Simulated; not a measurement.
Consider the cleavage of the Si–B bond: `BOB[SiH3]` + `N=C=C(O)F` → `OC(F)=C=N[SiH3]` + `BOB`.

Calculated with an electronic-structure code (gas phase, PBE0-D4/def2-TZVP geometries, no zero-point term in ΔE). CBS: MP2 limit from def2 TZ/QZ plus the TZ coupled-cluster correction, frozen cores. This one scheme is used for every species. Functionals use def2-TZVPP. Each species was taken in one conformer, which may not be the lowest.

```csv
level,ΔE (eV)
PBE0,-0.64
HF/def2-QZVPP,-0.95
SCS-MP2/def2-QZVPP,-0.89
MP2/CBS(def2),-0.90
```

Q: What does CCSD(T)/CBS give? (Best estimate.)

A: the program gave: -0.76 eV. The listed levels differ from it by 0.12, -0.19, -0.13, -0.14 eV.

Largest T1 diagnostic among the species: 0.014.

In def2-TZVPP, CCSD(T) changes the Hartree–Fock value by +0.20 eV (the triples alone add +0.01 eV) and MP2 changes it by +0.05 eV. From PBE to PBE0 (25 % exact exchange), in def2-TZVPP and without D4, ΔE moves by −0.06 eV.

CCSD(T)/CBS has its own doubt, a few kJ/mol and more with outer-core shells, so smaller differences from it don't rank the levels.

Wall-clock times of runs on species here (7 to 10 atoms): PBE0-D4/def2-TZVPP single point (4 runs), 2.3 to 5.5 s each; PBE0-D4/def2-TZVP vibrational analysis (3 runs), 24 s to 2.1 min each. They ran on 2 to 4 threads of various Arm Neoverse and Intel Xeon processors. The hosts were shared, and the program was a development build.
